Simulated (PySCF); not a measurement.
F4H2OSi, SMILES O->[Si](F)(F)(F)F (connectivity only; charge and spin as stated), neutral, multiplicity 1. Atoms are numbered in the order given.

```xyz
8

Si    -0.2638     0.0115     0.0000
F     -0.1087     1.6004     0.0000
F      0.0901    -0.7547     1.3725
F      0.0901    -0.7547    -1.3725
F     -1.8642    -0.1453     0.0000
O      1.9160     0.1273     0.0000
H      2.2498    -0.3459     0.7735
H      2.2498    -0.3459    -0.7735
```

Geometry: PBE0-D3(BJ)/def2-SVP. Other conformers were not sampled.

Method: M06-2X/def2-TZVP in PySCF.

ESP charges are fitted to the potential on shells at 1.4 to 2.0 van der Waals radii. Atomic charges (e):

```json
[
 {"atom": "Si1", "meta-Löwdin": "1.88", "ESP fit": "1.13", "IAO": "(withheld)", "Löwdin": "-0.34", "Mulliken": "1.12"},
 {"atom": "F2", "meta-Löwdin": "-0.49", "ESP fit": "-0.28", "IAO": "(withheld)", "Löwdin": "0.03", "Mulliken": "-0.29"},
 {"atom": "F3", "meta-Löwdin": "-0.51", "ESP fit": "-0.32", "IAO": "(withheld)", "Löwdin": "0.00", "Mulliken": "-0.32"},
 {"atom": "F4", "meta-Löwdin": "-0.51", "ESP fit": "-0.32", "IAO": "(withheld)", "Löwdin": "0.00", "Mulliken": "-0.32"},
 {"atom": "F5", "meta-Löwdin": "-0.51", "ESP fit": "-0.35", "IAO": "(withheld)", "Löwdin": "0.01", "Mulliken": "-0.35"},
 {"atom": "O6", "meta-Löwdin": "-0.59", "ESP fit": "-0.70", "IAO": "(withheld)", "Löwdin": "-0.08", "Mulliken": "-0.59"},
 {"atom": "H7", "meta-Löwdin": "0.37", "ESP fit": "0.42", "IAO": "(withheld)", "Löwdin": "0.19", "Mulliken": "0.38"},
 {"atom": "H8", "meta-Löwdin": "0.37", "ESP fit": "0.42", "IAO": "(withheld)", "Löwdin": "0.19", "Mulliken": "0.38"}
]
```

Question: Some entries are withheld; supply them. (An estimate is asked for; the answer gives what the named calculation found.)

Answer: 
- Si1, IAO: 2.02
- F2, IAO: -0.53
- F3, IAO: -0.55
- F4, IAO: -0.55
- F5, IAO: -0.55
- O6, IAO: -0.63
- H7, IAO: 0.39
- H8, IAO: 0.39

Question: Give the Mayer and Wiberg (Löwdin basis) orders of the bonds. (An estimate is asked for; the answer gives what the named calculation found.)

Answer: 
```csv
bond,Mayer,Wiberg
Si1–F2,1.13,1.71
Si1–F3,1.07,1.65
Si1–F4,1.07,1.65
Si1–F5,1.12,1.68
Si1–O6,0.34,0.53
O6–H7,0.86,1.04
O6–H8,0.86,1.04
```
